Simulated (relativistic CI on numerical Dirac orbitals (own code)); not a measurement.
## Inner-shell lines of Th55+

Calculated at this level of theory: Dirac-Coulomb-Breit CI, KLI orbitals optimised for each configuration, model QED (radiative potential, 1s self-energy scaled to tabulated hydrogen-like ionisation energies), valence Slater integrals scaled by 0.85 (own radial code, finite nucleus).

Configurations in the expansion (outside the closed core 1s2 2s2 3s2 3p6 3d10): 2p6 4s2 4p5, 2p5 4s2 4p5 4d, 2p5 4s2 4p5 5s, 2p5 4s2 4p5 5d, 2p5 4s 4p6 4d, 2p5 4s 4p6 5d, 2p5 4s 4p6 5s. Levels of other configurations are missing.

The table holds the strongest lines. The upper levels have an inner-shell vacancy. Auger decay, open to those above the ionisation limit, is not computed, and radiative decays to configurations outside the model are missing too. Absolute energies can be off by a few tenths of a per cent, and at this charge the scaling can make term splittings too narrow, so close lines can change order. LS names give the leading component, which can be well under half, for lower levels too. Brackets number the levels in order of energy.

```
 E (eV)                        Upper                    Lower   A (s⁻¹)  gA (s⁻¹)
16185.4   2p5 4s2 4p5 4d 2P_1/2 [23]  2p6 4s2 4p5 2P°_3/2 [1]  4.93e+14  9.87e+14
16188.0   2p5 4s2 4p5 4d 2D_5/2 [24]  2p6 4s2 4p5 2P°_3/2 [1]  1.30e+15  7.79e+15
16192.3   2p5 4s2 4p5 4d 2P_1/2 [43]  2p6 4s2 4p5 2P°_1/2 [2]  1.41e+15  2.82e+15
16192.7   2p5 4s2 4p5 4d 2P_3/2 [25]  2p6 4s2 4p5 2P°_3/2 [1]  1.27e+15  5.06e+15
16195.3   2p5 4s2 4p5 4d 2D_3/2 [44]  2p6 4s2 4p5 2P°_1/2 [2]  1.38e+15  5.52e+15
16206.5   2p5 4s2 4p5 4d 2S_1/2 [29]  2p6 4s2 4p5 2P°_3/2 [1]  8.12e+14  1.62e+15
17436.9   2p5 4s2 4p5 5d 2D_5/2 [88]  2p6 4s2 4p5 2P°_3/2 [1]  1.66e+14  9.94e+14
17446.2   2p5 4s2 4p5 5d 2D_5/2 [95]  2p6 4s2 4p5 2P°_3/2 [1]  3.70e+14  2.22e+15
17446.7   2p5 4s2 4p5 5d 2P_3/2 [96]  2p6 4s2 4p5 2P°_3/2 [1]  4.04e+14  1.61e+15
17449.6  2p5 4s2 4p5 5d 2P_1/2 [115]  2p6 4s2 4p5 2P°_1/2 [2]  6.27e+14  1.25e+15
17450.1  2p5 4s2 4p5 5d 2D_3/2 [116]  2p6 4s2 4p5 2P°_1/2 [2]  6.23e+14  2.49e+15
19526.7  2p5 4s2 4p5 4d 4P_1/2 [136]  2p6 4s2 4p5 2P°_3/2 [1]  8.26e+14  1.65e+15
19530.6  2p5 4s2 4p5 4d 2D_5/2 [137]  2p6 4s2 4p5 2P°_3/2 [1]  9.57e+14  5.74e+15
19531.3  2p5 4s2 4p5 4d 2P_3/2 [138]  2p6 4s2 4p5 2P°_3/2 [1]  9.22e+14  3.69e+15
19533.4  2p5 4s2 4p5 4d 2D_3/2 [148]  2p6 4s2 4p5 2P°_1/2 [2]  9.61e+14  3.84e+15
19548.8  2p5 4s2 4p5 4d 2P_1/2 [149]  2p6 4s2 4p5 2P°_1/2 [2]  9.62e+14  1.92e+15
20818.3  2p5 4s2 4p5 5d 2D_5/2 [175]  2p6 4s2 4p5 2P°_3/2 [1]  3.47e+14  2.08e+15
20818.8  2p5 4s2 4p5 5d 2D_3/2 [189]  2p6 4s2 4p5 2P°_1/2 [2]  2.67e+14  1.07e+15
20819.5  2p5 4s2 4p5 5d 2P_3/2 [176]  2p6 4s2 4p5 2P°_3/2 [1]  4.10e+14  1.64e+15
20820.6  2p5 4s2 4p5 5d 2P_1/2 [190]  2p6 4s2 4p5 2P°_1/2 [2]  4.43e+14  8.87e+14
```

The run behind this took 0.46 s (wall time) on one thread (processor not recorded).
